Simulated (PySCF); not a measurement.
# Removing the step error of a finite difference

System: C2H7GaO (SMILES CC[O][GaH2]), singlet, geometry from GFN2-xTB (such geometries of metal compounds can be far from the true shape). Level: B3LYP/6-31G, polarisability in PySCF. Sums are taken with unrounded values, so a last digit can differ.

Second differences of the energy in a field along z gave a polarisability along z of 47.068 bohr³ at step 0.005 and 47.129 bohr³ at step 0.02 (atomic units).

Question: Extrapolate to zero step.

Answer: The leading error of a symmetric difference goes as h², so A(h) = A0 + c h². Then c = (47.129 - (47.068))/(0.02² - 0.005²) = 163 (atomic units) and A0 = 47.068 - c × 0.005² = 47.064 bohr³. The analytic value from the same program and level is 47.064 bohr³: the smaller step missed it by 0.004, the extrapolation by 0.000.
